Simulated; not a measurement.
The numbers below are computed, except where a source is named.
All-electron atom: Mt I in [Rn] 5f14 6d7 7s2 (a chosen configuration; the ground configuration is not known). Level of theory: scalar-relativistic Kohn-Sham, LDA (Slater exchange, VWN5 correlation), spin-polarised, spherical densities, finite nucleus; open shells are filled with parallel spins first (spin-orbit coupling, left out, can overturn this in heavy ions); Fermi nuclear charge, rms radius 6.02 fm (estimated from 0.836 A^(1/3) + 0.57 fm); hard spherical wall at 2.5 bohr (a radial shooting solver on a logarithmic mesh with Libxc functionals). Some entries of the table are withheld. Estimate them.

orbital,occ.,eigenvalue (eV),<r> (bohr)
1s up,1,-178300.3,0.01034
1s down,1,-178300.3,0.01034
2s up,1,-35776.47,0.04338
2s down,1,-35776.33,0.04338
2p up,3,-27407.82,0.04307
2p down,3,-27407.69,0.04307
3s up,1,-9480.195,0.1129
3s down,1,-9480.123,0.1129
3p up,3,-7237.962,0.1217
3p down,3,-7237.889,0.1217
3d up,5,-5792.164,0.1120
3d down,5,-5792.056,0.1120
4s up,1,-2630.807,0.2411
4s down,1,-2630.681,0.2411
4p up,3,-1904.322,0.2685
4p down,3,-1904.200,0.2685
4d up,5,-1354.184,0.2772
4d down,5,-1354.044,0.2772
4f up,7,-831.1511,0.2641
4f down,7,-831.0186,0.2641
5s up,1,-630.9298,0.4786
5s down,1,-630.6577,0.4786
5p up,3,-390.7987,0.5514
5p down,3,-390.5392,0.5514
5d up,5,-193.7123,0.6273
5d down,5,-193.4264,0.6270
6s up,1,-78.8555,1.015
6s down,1,-77.8152,1.011
6p up,3,-19.6882,1.243
6p down,3,-18.0966,1.239
5f up,7,-14.1813,0.7904
5f down,7,-13.6305,0.7870
6d up,5,30.2291,1.455
6d down,2,32.0856,1.454
7s up,1,47.0665,1.587
7s down,1,48.6511,1.590
6f up,0,82.0176,1.569
6f down,0,83.7477,1.572
7p up,0,86.6368,1.562
7p down,0,87.9855,1.564
7d up,0,138.5293,(1)
7d down,0,139.8208,(2)

Answer. 
(1) 7d up <r> (bohr): 1.503
(2) 7d down <r> (bohr): 1.503

Cost: the run behind this needed 0.44 s of wall time on one thread (processor not recorded).
